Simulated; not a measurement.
Consider the ligand exchange at the Sc–N bond: `[CH3][Sc]([CH3])[NH2]` + HCl → `[CH3][Sc]([CH3])[Cl]` + NH₃.

Calculated with an electronic-structure code (gas phase, PBE0-D4/def2-TZVP geometries, no zero-point term in ΔE). CCSD(T)/CBS is the MP2 limit (def2-TZVPP, def2-QZVPP) plus CCSD(T) − MP2 in def2-TZVPP, frozen cores. This one scheme is used for every species. Functionals use def2-TZVPP. For Sc outer-core shells are correlated without core-valence functions, which leaves a few kJ/mol of doubt a bond. Scalar relativity is left out up to krypton. One conformer a species, not always the lowest.

```
                species  B97M-V energy (Eh)
`[CH3][Sc]([CH3])[NH2]`          -896.35867
                    HCl          -460.69783
 `[CH3][Sc]([CH3])[Cl]`         -1300.53370
                    NH₃           -56.57145
```

Problem. Work out ΔE.

Solution. ΔE = (-1300.53370) + (-56.57145) − (-896.35867) − (-460.69783) = -0.04865 Eh = -127.7 kJ/mol. CCSD(T)/CBS gives -122.0 kJ/mol.

Largest T1 diagnostic among the species: 0.013.

From BLYP to BHLYP (50 % exact exchange), in def2-TZVPP and without D4, ΔE moves by −13.8 kJ/mol. Leaving LDA and LC-ωPBE aside and taking each functional with its dispersion term where it has one, the values, not all of them listed here, spread over 15.3 kJ/mol, from r2SCAN0-D4 to BLYP-D4. LDA lies +5.3 kJ/mol from PBE without D4.

Wall-clock times of runs on species here (2 to 12 atoms): BLYP-D4/def2-TZVPP single point (4 runs), 0.2 to 2.9 s each; CCSD(T)/def2-TZVPP single point (4 runs), 0.25 s to 4.2 min each. They ran on 2 to 4 threads of various AMD EPYC and Arm Neoverse processors (where recorded). Some hosts were shared, and the program was a development build.
